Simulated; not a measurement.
All-electron atom: Mg8+ in [He] 2s1 3d1 (not the ground configuration). All-electron calculation, scalar-relativistic Kohn-Sham, SCAN, spin-polarised, spherical densities, finite nucleus; open shells are filled with parallel spins first; meta-GGA in the generalised Kohn-Sham scheme; Fermi nuclear charge, rms radius 3.057 fm. Program: a radial shooting solver on a logarithmic mesh with Libxc functionals.

Normalised radial functions P(r) = r R(r), r in bohr:

```
   r/bohr * 1s up, o 1s down, + 2s up (the largest magnitude, 2.49, reaches the edge; | marks zero, & curves that meet)
  0.01107                             |  +     &
  0.01374                             |  +      &
  0.01706                             |   +       &
  0.02117                             |    +        &
  0.02628                             |    +           &
  0.03261                             |     +            &
  0.04047                             |      +              &
  0.05023                             |      +                &
  0.06234                             |       +                 &
  0.07737                             |      +                   &
  0.09603                             |      +                   &
   0.1192                             |    +                   &
   0.1479                             |  +                   &
   0.1836                            +|                  &
   0.2278                        +    |             &
   0.2828                    +        |        &
   0.3509                +            |    &
   0.4356              +              | &
   0.5406              +              |&
   0.6709                +            &
   0.8327                    +        &
    1.033                        +    &
    1.283                           + &
    1.592                            +&
    1.976                             &
    2.452                             &
    3.043                             &
    3.777                             &
```

1s up: eigenvalue -1611.8 eV, 0 radial nodes, <r> = 0.129 bohr, 90 % of the charge inside 0.230 bohr. 1s down: eigenvalue -1609.2 eV, 0 radial nodes, <r> = 0.129 bohr, 90 % of the charge inside 0.230 bohr. 2s up: eigenvalue -328.36 eV, 1 radial node at r = 0.175 bohr, <r> = 0.563 bohr, 90 % of the charge inside 0.861 bohr.

Time and hardware: the calculation behind this needed 0.25 s of wall time on one thread (processor not recorded).
